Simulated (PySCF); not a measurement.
C₆ coefficients of unlike pairs at UHF

Calculated with PySCF 2.14 from the dipole response of each species, C₆(A,B) = (3/π) ∫ α_A(iu) α_B(iu) du, in atomic units, from isotropic polarisabilities. For ions this is the dispersion term alone; charge-induced terms of lower order in 1/R come first.

| species | configuration | basis | relativity | α (bohr³) | C₆ (like pair) |
| --- | --- | --- | --- | --- | --- |
| Cl | [Ne] 3s2 3p5 (2P) | aug-cc-pwCVQZ (10s9p7d5f3g) | none | 14.21 | 89.06 |
| Fr | [Rn] 7s1 (2S) | aug-cc-pVDZ-X2C (9s8p6d1f) | spin-free X2C | 521.9 | 10390 |
| F³⁺ | [He] 2s2 2p2 (3P) | aug-cc-pCVQZ-DK (9s8p6d4f2g) | spin-free X2C | 0.9759 | 0.8689 |
| Os³⁺ | [Xe] 4f14 5d5 (6S) | def2-QZVPPD with the def2 core potential (60 electrons) (7s5p4d4f2g) | core potential | 6.470 | 34.91 |

Task: Estimate C₆ for Os³⁺ with Cl.

Result: The integral gives 52.89. The combination rule 2 C_A C_B / (C_A α_B/α_A + C_B α_A/α_B) gives 53.04 and the geometric mean 55.76.

No spin-orbit coupling is included.

The other pairs:

```tsv
pair	C₆
Os³⁺, F³⁺	5.479
F³⁺, Fr	42.82
F³⁺, Cl	8.135
Fr, Cl	576.3
Os³⁺, Fr	282.9
```
